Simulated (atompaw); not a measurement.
# What one change does to a pseudopotential (uranium (U), PAW (atompaw))

- Element: U
- Generator: atompaw 4.2.0.5
- Type: PAW
- Functional: LDA (PW92)
- Relativity: scalar-relativistic
- Frozen core: [Xe] 4f14 5d10 6s2
- Valence charge: 12
- Reference configuration: 5f3 6p6 6d1 7s1.5 7p0 (charge +0.5)
- Partial waves: 7s (bound): rc 3.00 bohr; 7s channel at -0.2 Ry: rc 3.00 bohr; 6p (bound): rc 2.70 bohr; 7p (bound, empty): rc 3.00 bohr; 6d (bound): rc 3.00 bohr; 6d channel at 0.55 Ry: rc 3.00 bohr; 5f (bound): rc 3.00 bohr; 5f channel at 0.65 Ry: rc 1.85 bohr
- Local potential: bessel scheme, radius 2.60 bohr
- Core correction: smooth core density matched at 2.50 bohr
- Augmentation charge: sinc compensation charge, radius 2.45 bohr; PAW radius 3.00 bohr; waves and projectors: custom polynom gramschmidtortho

Change: wave 5f channel at 0.65 Ry: rc 1.85 bohr becomes 5f channel at -0.18 Ry: rc 1.85 bohr.

Cutoffs: the cutoffs (Ry, on a coarse ladder) from which the occupation-weighted sum of valence levels, in a spherical-Bessel basis at the reference potential, stays within 10 and 1 mRy of its value at 400 Ry; they do not see the model core or the augmentation charge, which bear on the density cutoff.

Q: What does the change do?

A: The potential gets softer (15 Ry and 25 Ry → 15 Ry and 21 Ry); both files keep a bound ghost (s); the range in which the f phases agree narrows (upper end 4.3 → 1.1).

```tsv
quantity	base	changed
cutoff, loose	15 Ry	15 Ry
cutoff, tight	25 Ry	21 Ry
bound ghosts	s	s
s: phases at 3.01 bohr within 0.05 rad from the reference energy up to (Ry; the scan ends near 5)	3.6	3.6
p: phases at 3.01 bohr within 0.05 rad from the reference energy up to (Ry; the scan ends near 5)	to the end of the scan	to the end of the scan
d: phases at 3.01 bohr within 0.05 rad from the reference energy up to (Ry; the scan ends near 5)	to the end of the scan	to the end of the scan
f: phases at 3.01 bohr within 0.05 rad from the reference energy up to (Ry; the scan ends near 5)	4.3	1.1
lowest overlap eigenvalue by channel	s 0.43, p 0.77, d 0.96, f 0.98	s 0.43, p 0.77, d 0.96, f 0.07
```

 A true bound ghost makes a file unfit for plane-wave use even where its test errors are small: the radial tests pick states by their node count and pass the ghost by. The cutoffs see the waves, projectors and local potential, not the compensation charge or the core.

The phases are scanned on a grid, which can step over a narrow ghost, so a range of agreement may be shorter than given.

Of two timed runs behind this, the shorter took 17 s of wall time and the longer 21 s, on one thread (processor not recorded).
